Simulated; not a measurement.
All-electron atom: Au+ in [Kr] 4d10 4f14 5s1 5p6 5d10 5f1 (not the ground configuration).

Calculated with a radial shooting solver on a logarithmic mesh with Libxc functionals: scalar-relativistic Kohn-Sham, PBE, spin-polarised, spherical densities, finite nucleus; open shells are filled with parallel spins first (spin-orbit coupling, left out, can overturn this in heavy ions); Fermi nuclear charge, rms radius 5.4371 fm.

Energy parts (eV):
| part | energy |
|---|---|
| total | -517093.76 |
| kinetic | 578211.53 |
| electron-nucleus | -1284759.48 |
| Hartree | 199289.06 |
| exchange-correlation | -9834.88 |

Orbitals (lengths in bohr, moments of r in powers of bohr; <r^-3> diverges for s and p1/2; r(max) is where P^2 peaks):
orbital  occ.  eigenvalue (eV)      <r^2>    <r^-3>   r(max)
1s up       1        -80765.00  0.0003933         -  0.01042
1s down     1        -80764.80  0.0003933         -  0.01042
2s up       1        -14269.64   0.005996         -  0.06018
2s down     1        -14269.50   0.005996         -  0.06018
2p up       3        -12343.43   0.005047     25480  0.04981
2p down     3        -12343.29   0.005047     25480  0.04981
3s up       1        -3385.215    0.03867         -   0.1696
3s down     1        -3385.086    0.03866         -   0.1697
3p up       3        -2826.184    0.03974      5828   0.1690
3p down     3        -2826.053    0.03974      5828   0.1690
3d up       5        -2227.868    0.03292     724.1   0.1376
3d down     5        -2227.736    0.03292     724.1   0.1376
4s up       1        -752.3757     0.1870         -   0.3827
4s down     1        -752.1474     0.1869         -   0.3827
4p up       3        -568.9798     0.2136      1403   0.4028
4p down     3        -568.7277     0.2134      1403   0.4028
4d up       5        -348.4370     0.2426     152.4   0.4103
4d down     5        -348.1197     0.2422     152.5   0.4103
5s up       1        -129.5481     0.9515         -   0.8458
5s down     0        -128.3809     0.9547         -   0.8458
4f up       7        -103.5440     0.2994     29.45   0.3755
4f down     7        -103.1142     0.2984     29.52   0.3754
5p up       3         -80.3322      1.266     243.3   0.9475
5p down     3         -79.3396      1.275     241.2   0.9490
5d up       5         -25.1810      2.490     15.51    1.181
5d down     5         -24.6574      2.537     15.09    1.189
5f up       1          -2.6189      77.61  0.007426    7.755

The highest occupied level is 5f up at -2.619 eV. The configuration is held as typed, so some empty levels lie below it. The density falls to 0.001 e/bohr^3 at r = 3.56 bohr.

Timing: the run behind this took 0.38 s of wall time on one thread (processor not recorded).
